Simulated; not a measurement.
C2H5BO, SMILES `OC1BC1`, relaxed with RKS PBE-D4/def2-SVP in the Gaussian-basis code of the program from a rough embedded geometry. The force threshold is 0.03 eV/Å; the program also tests the step.

The species carries charge 0 and has multiplicity 1.

Start:

```xyz
9

O    -1.033   -0.246   -1.183
C     0.118   -0.375   -0.460
B    -0.251   -0.523    1.076
C     0.388    0.704    0.446
H    -0.718    0.120   -2.116
H     0.969   -1.000   -0.856
H    -0.652   -1.177    2.040
H    -0.326    1.577    0.367
H     1.504    0.920    0.685
```

Problem. How much energy does the relaxation release, and in how many steps? (Estimate.)

Solution. The calculation gave: 13.49 kcal/mol, in 11 steps, 1 of them rejected.

Problem. Which bonds change most? (Best estimate.)

Solution. Computed: C2–C4 from 1.435 to 1.556 Å; O1–H5 from 1.050 to 0.976 Å; C4–H9 from 1.161 to 1.102 Å; C2–B3 from 1.586 to 1.535 Å.

Problem. Give the relaxed structure. (An estimate is asked.)

Solution. Computed: 
```xyz
9

O    -1.025   -0.378   -1.357
C     0.031   -0.450   -0.442
B    -0.187   -0.571    1.072
C     0.449    0.711    0.506
H    -0.706    0.135   -2.124
H     0.950   -0.968   -0.804
H    -0.752   -1.079    2.009
H    -0.259    1.555    0.651
H     1.499    1.046    0.491
```
